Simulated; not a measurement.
Species: Mt. Configuration: [Rn] 5f14 6d7 7s2 (a chosen configuration; the ground configuration is not known). Calculated with a radial shooting solver on a logarithmic mesh with Libxc functionals: Dirac Kohn-Sham, PBE, spin-unpolarised, spherical densities, point nucleus; open shells are shared between the two j in proportion to 2j + 1.

X-ray form factor f0, the Fourier transform of the density (f0(0) = 109):

sin(theta)/lambda (1/angstrom),f0 (electrons)
0.05,107.539
0.1,103.722
0.15,98.702
0.2,93.392
0.25,88.238
0.3,83.381
0.4,74.614
0.5,67.042
0.6,60.582
0.8,50.505
1,43.261
1.25,36.708
1.5,31.702
2,23.874

The run behind this took 0.26 s of wall time on one thread (processor not recorded).
